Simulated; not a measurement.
Reactions of C2H7PSi (`P[SiH]1CC1`).

Gas-phase electronic energies from the program, PBE0-D4/def2-TZVP geometries. CCSD(T)/CBS is the MP2 limit (def2-TZVPP, def2-QZVPP) plus CCSD(T) − MP2 in def2-TZVPP, frozen cores. This one scheme is used for every species, atoms too. Open shells (•) are unrestricted, without spin–orbit coupling. Spin–orbit coupling would lower the free atoms: a little for C, Si. For Se outer-core shells are correlated without core-valence functions, so the limit isn't a true one: a few kJ/mol of doubt a bond, and 10 to 20 or more in all where bonds break to atoms. Scalar relativity is left out up to krypton. One conformer a species, not always the lowest.

Question: Order these by ΔE at CCSD(T)/CBS, lowest first. (Estimate.)
A. `P[SiH]1CC1` + H₂S → `S[SiH]1CC1` + PH₃
B. `P[SiH]1CC1` + `C[SeH]` → `C[Se]P` + `C1C[SiH2]1`
C. `P[SiH]1CC1` → 2 C• + 7 H• + P• + Si•
D. `P[SiH]1CC1` + `C[SiH2]SSC` → `CS[SiH]1CC1` + `C[SiH2]SP`
E. `P[SiH]1CC1` + H–F → `F[SiH]1CC1` + PH₃
F. `P[SiH]1CC1` + `[SiH3]CBS` → `[SiH3]C[SiH]1CC1` + `PBS`

Answer: E (-0.97 eV), D (-0.63 eV), A (-0.32 eV), B (+0.05 eV), F (+0.18 eV), C (+39.00 eV).

Largest T1 diagnostic: 0.016, for `PBS`.

Wall times of runs on species here: PBE0-D4/def2-TZVP vibrational analysis (14 runs), 1.2 s to 3.8 min each. They ran on 2 to 4 threads of various AMD EPYC, Arm Neoverse and Intel Xeon processors (where recorded), plus one NVIDIA H100 GPU for one of the runs. Some shared hosts and GPUs; development build.
